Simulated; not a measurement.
F4+, 5 electrons, occupied as [He] 2s2 2p1. All-electron calculation, scalar-relativistic Kohn-Sham, r2SCAN, spin-polarised, spherical densities, finite nucleus; open shells are filled with parallel spins first; meta-GGA in the generalised Kohn-Sham scheme; Fermi nuclear charge, rms radius 2.8976 fm. Program: a radial shooting solver on a logarithmic mesh with Libxc functionals.

Normalised radial functions P(r) = r R(r), r in bohr:

r,1s up,2p down
0.008303,0.4013,0.0020
0.01116,0.5255,0.0035
0.01501,0.6822,0.0061
0.02018,0.8750,0.0108
0.02735,1.1114,0.0192
0.03677,1.3728,0.0333
0.04943,1.6476,0.0569
0.06646,1.9035,0.0955
0.09007,2.0935,0.1585
0.1211,2.1443,0.2516
0.1628,2.0071,0.3837
0.2189,1.6672,0.5552
0.2967,1.1678,0.7574
0.3989,0.6666,0.9513
0.5363,0.2913,1.0755
0.721,0.0893,1.0643
0.9694,0.0169,0.8770
1.314,0.0016,0.5586
1.766,0.0001,0.2588
2.375,0.0000,0.0772

1s up: eigenvalue -784.32 eV, 0 radial nodes, <r> = 0.176 bohr, 90 % of the charge inside 0.314 bohr. 2p down (empty): eigenvalue -96.037 eV, 0 radial nodes, <r> = 0.788 bohr, 90 % of the charge inside 1.29 bohr.

Timing: the run behind this needed 0.11 s of wall time on one thread (processor not recorded).
